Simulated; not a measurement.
Input for the program:
Input:
```yaml
crystal:
  periodic: [false, false, false]
  atoms:
    - {symbol: Si, position_ang: [-0.27983490, -0.36846220, 0.50524387]}
    - {symbol: H, position_ang: [-0.94901606, -1.24964024, -0.61977469]}
    - {symbol: F, position_ang: [0.54074497, 0.71201233, -0.71707105]}
basis:
  gaussian:
    orbitals: def2-SVP
hamiltonian:
  xc: cam_b3lyp
total_charge: -1
magnetization: {spin_polarized: true, initial_magnetization: 1}
```

Q: What does this run give for the <S^2>, total energy, number of basis functions?

A: 
```yaml
"<S^2>": 0.755
total_energy: -389.7401 Eh
number_of_basis_functions: 37
```

A gas-phase anion may not be bound at this level; its values then depend on the basis.
